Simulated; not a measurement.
The gold ion Au+, configuration [Xe] 4f14 5d9 6p1 (not the ground configuration). Calculated with a radial shooting solver on a logarithmic mesh with Libxc functionals: scalar-relativistic Kohn-Sham, PBEsol, spin-unpolarised, spherical densities, finite nucleus; Fermi nuclear charge, rms radius 5.4371 fm.

X-ray form factor f0, the Fourier transform of the density (f0(0) = 78):

sin(theta)/lambda (1/angstrom),f0 (electrons)
0.05,77.004
0.1,74.406
0.15,70.930
0.2,67.099
0.25,63.210
0.3,59.442
0.4,52.631
0.5,46.923
0.6,42.156
0.8,34.511
1,28.484
1.25,22.777
1.5,18.909
2,14.701

Time and hardware: the run behind this took 0.22 s (wall time) on one thread (processor not recorded).
